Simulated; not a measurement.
Excited configurations of the thorium ion Th+: one electron is placed in a higher orbital outside [Rn] 5f1 6d1. The ground configuration is [Rn] 6d1 7s2. Method: scalar-relativistic Kohn-Sham, PBEsol, spin-unpolarised, spherical densities, finite nucleus; Fermi nuclear charge, rms radius 5.7848 fm; computed with a radial shooting solver on a logarithmic mesh with Libxc functionals. Excitation = E - E(ground); binding = E(ion) - E, where the ion is the core of charge +2; n* = 2/sqrt(2 binding) in atomic units, and the quantum defect is n - n*.

6f: excitation (eV) 8.475; binding (eV) 3.488; n* 3.950; quantum defect 2.050; eigenvalue (eV) -2.475; <r> (bohr) 8.781
7s: excitation (eV) 0.414; binding (eV) 11.549; n* 2.171; quantum defect 4.829; eigenvalue (eV) -8.957; <r> (bohr) 3.891
7p: excitation (eV) 4.173; binding (eV) 7.790; n* 2.643; quantum defect 4.357; eigenvalue (eV) -5.915; <r> (bohr) 5.093
7d: excitation (eV) 7.417; binding (eV) 4.546; n* 3.460; quantum defect 3.540; eigenvalue (eV) -3.425; <r> (bohr) 7.924
7f: excitation (eV) 9.613; binding (eV) 2.350; n* 4.813; quantum defect 2.187; eigenvalue (eV) -1.768; <r> (bohr) 15.05

The Delta-SCF ionisation energy is 11.963 eV (NIST Atomic Spectra Database: 12.1 eV, measured). Self-interaction in the functional shifts the binding energies and quantum defects, so they are the method's values and not measured ones. Spin polarisation and multiplet splitting are left out, so open shells lie too high by an amount that depends on their filling. Spin-orbit splitting is averaged out at the scalar-relativistic level.

Beside tabulated values, note that spin-unpolarised runs miss the spin-polarisation part of the exchange energy of open shells, and scalar-relativistic runs lack spin-orbit coupling.

Cost: 7 timed runs behind this took 0.13 to 0.15 s of wall time each (median 0.14 s), on one thread (processor not recorded).
